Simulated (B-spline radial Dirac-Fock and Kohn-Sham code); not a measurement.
Fm²⁺ 4f7/2: cross section and angular parameters

System: fermium as Fm²⁺, [Rn] 5f12; threshold 596.3 eV (orbital energy of the model). Calculated with an atomic code on a B-spline grid, using Dirac-Hartree-Slater photoionisation with a Latter tail; cross sections with all multipoles, angular parameters from the dipole term and its interference with E2.

For linearly polarised light dσ/dΩ = σ/(4π) [1 + β P₂(cos θ) + (δ + γ cos²θ) sin θ cos φ], with θ from the polarisation vector and φ the angle between the beam and the projection of the electron momentum on the plane normal to the polarisation.

| hν (eV) | σ (kb) | β | γ | δ |
| --- | --- | --- | --- | --- |
| 770 | 2120 | 0.431 | -0.016 | -0.002 |
| 1000 | 1450 | 0.471 | -0.059 | 0.000 |
| 2130 | 221 | 0.991 | 0.078 | 0.068 |
| 2440 | 147 | 1.028 | 0.159 | 0.082 |
| 3170 | 65.0 | 1.064 | 0.356 | 0.112 |
| 3900 | 32.8 | 1.062 | 0.546 | 0.139 |
| 4000 | 30.1 | 1.061 | 0.570 | 0.143 |
| 4570 | 19.0 | 1.046 | 0.704 | 0.164 |
| 4770 | 16.4 | 1.040 | 0.748 | 0.171 |
| 5130 | 12.7 | 1.029 | 0.825 | 0.184 |
| 5390 | 10.6 | 1.020 | 0.878 | 0.193 |
| 5414.7 | 10.5 | 1.019 | 0.883 | 0.194 |
| 5850 | 7.92 | 1.003 | 0.967 | 0.209 |
| 5950 | ? | ? | ? | ? |
| 8790 | 1.72 | 0.899 | 1.419 | 0.310 |
| 9060 | 1.53 | 0.890 | 1.452 | 0.319 |
| 12000 | 0.502 | 0.804 | 1.749 | 0.415 |

Question: Give the values at 5950 eV.

Answer: σ = 7.45 kb, β = 1.000, γ = 0.986, δ = 0.212.
